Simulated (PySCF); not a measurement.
## Heavy-atom effects in SMILES [NH3+][InH2-][F], FH5InN

Numbering as in the mapped SMILES `[NH3+:1][InH2-:2][F:3]`. Hydrogens are named by the atom that carries them.

Calculated values (PySCF integrals, density fitting): GIAO shieldings, PBE0/pcJ-1 (dyall-v2z on In), gas phase, Gaussian nuclear model, PBE0-D3(BJ)/def2-SVP geometry.

Equivalent atoms are averaged.

Isotropic shieldings, non-relativistic:
| atoms | σ (ppm) |
| --- | --- |
| In2 | 3068 |
| F3 | 392.3 |
| N1 | 235.8 |
| H(N1) | 29.30 |
| H(In2) | 26.66 |

(1) How do these values change with scalar relativity and with spin–orbit coupling?

(2) How much does spin–orbit coupling lower the total energy, and what happens to the HOMO–LUMO gap?

## Answers

(1) 
```json
{"atoms": "In2", "place against the nearest atom past Zn": "itself", "scalar change": "+4", "spin change": "+803", "σ, full (ppm)": "3876"}
{"atoms": "F3", "place against the nearest atom past Zn": "bonded", "scalar change": "-12.4", "spin change": "+8.6", "σ, full (ppm)": "388.5"}
{"atoms": "N1", "place against the nearest atom past Zn": "bonded", "scalar change": "-1.8", "spin change": "+3.7", "σ, full (ppm)": "237.7"}
{"atoms": "H(N1)", "place against the nearest atom past Zn": "2 bonds away", "scalar change": "-0.01", "spin change": "+0.01", "σ, full (ppm)": "29.30"}
{"atoms": "H(In2)", "place against the nearest atom past Zn": "bonded", "scalar change": "-0.57", "spin change": "-2.89", "σ, full (ppm)": "23.20"}
```

Scalar change: spin-free X2C less non-relativistic. Spin change: spin–orbit X2C less spin-free X2C; at a heavy nucleus it also holds the spin-dependent field terms, which shield all compounds of the element alike (a few ppm at F already). Among H and C the largest spin change is at H(In2) (bonded): deshielded by 2.89 ppm, so its chemical shift rises against a spin-free estimate.

(2) With screened-nuclear spin–orbit coupling the energy falls by 19.9 eV, nearly all of it in the cores of the heavy atoms; the gap goes from 7.73 to 7.72 eV.

Time and hardware: 3 timed runs behind this (PBE0/pcJ-1 In:dyall-v2z NMR shielding; inputs of 8 atoms) took 25 to 77 s of wall time each, on one thread of Intel Xeon Platinum 8488C. The hosts were shared with other jobs.
